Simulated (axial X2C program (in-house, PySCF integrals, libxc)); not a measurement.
**HsF⁺: from the spin-free to the two-component result**

Computed with an in-house all-electron X2C program for linear molecules (integrals from PySCF). Spin-free means the one-electron spin-free X2C Hamiltonian; two-component (2c) means X2C with spin–orbit coupling and atomic mean-field two-electron Coulomb and Gaunt terms, so the difference of the two also holds small scalar two-electron terms. Basis: Hs dyall-cv3z [14s16p12d9f4g], F dyall-av3z [7s6p3d2f] (cores contracted in-house); Gaussian nuclei, density fitting, unrestricted open shells. Masses: Hs 270 u (mass number), F 18.998 u.

Spin-free state: M_S = 2, Λ = 0 (beyond evenly filled blocks: π+α, π-α, δ+α, δ-α); fragments Hs+ + F.

| level | Re (Å) | ωe (cm⁻¹) | De (eV) | μ (D) |
| --- | --- | --- | --- | --- |
| PBE0 | 1.818 | 821.3 | 3.186 | -1.84 |
| M06 | 1.827 | 806.9 | 3.251 | -1.79 |

Dipoles are positive if F is the positive end and refer to the centre of mass.

Two-component determinant lowest at the distance of the search:

Ω = 0 (closed shell); fragments Hs+ + F.

| level | Re (Å) | ωe (cm⁻¹) | De (eV) | μ (D) |
| --- | --- | --- | --- | --- |
| PBE0 | 1.831 | 784.4 | 3.270 | -1.34 |
| M06 | 1.844 | 760.0 | 3.491 | -1.36 |

From the two tables, how do the constants change at the PBE0 level (2c against spin-free)?

At the PBE0 level Re goes up by 0.013 Å and ωe drops by 36.9 cm⁻¹; De is not compared, since the atomic limits differ or miss part of their spin–orbit lowering. The two determinants differ in configuration, so these shifts compare two states and are not the spin–orbit effect on one state.

The state is one determinant whose occupation by symmetry is held fixed; it was picked as the lowest of a PBE0 search that is not exhaustive. The closed shell is kept restricted, so the energy runs too high when the bond is stretched far. Dissociation energies refer to the lowest single-determinant-based atoms at the same level and basis. The 2c atoms are single determinants rather than J levels; their spin–orbit lowering is only partly caught, and De is too large by that part. This holds for PBE0, M06. The 2c shell is closed although the spin-free state is open, so other pairings can mix in. The functionals have no current-density term, which raises determinants with orbital currents, atoms included.

Timing: 4 timed runs behind this (inputs of 2 atoms) took 5.8 to 10 s of wall time each, on one thread of Intel Xeon 6975P-C (Granite Rapids). The hosts were shared with other jobs, which can slow a run.
